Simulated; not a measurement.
Q: All-electron atom: Pa53+ in [Kr] 4d2 (the NIST ground configuration). All-electron calculation, Dirac Kohn-Sham, BLYP, spin-unpolarised, spherical densities, finite nucleus; open shells fill j = l - 1/2 first; Fermi nuclear charge, rms radius 5.6995 fm. Program: a radial shooting solver on a logarithmic mesh with Libxc functionals.

Spin-orbit splittings of the eigenvalues, e(l+1/2) - e(l-1/2), with zeta = 2 splitting/(2l+1) and mean radii in bohr:

| shell | occ. | splitting (eV) | zeta (eV) | <r> j=l-1/2 | <r> j=l+1/2 |
|---|---|---|---|---|---|
| 2p | 6 | ? | ? | 0.04657 | 0.05663 |
| 3p | 6 | 859.2 | 572.8 | 0.1388 | 0.1560 |
| 3d | 10 | 177.2 | 70.87 | 0.1343 | 0.1394 |
| 4p | 6 | 283.7 | 189.2 | 0.2930 | 0.3183 |
| 4d | 2 | 58.63 | 23.45 | 0.3048 | 0.3117 |

Estimate the 2p splitting.

A: 3630 eV (zeta = 2420 eV).

Cost: the calculation behind this took 0.1 s on one thread (processor not recorded).
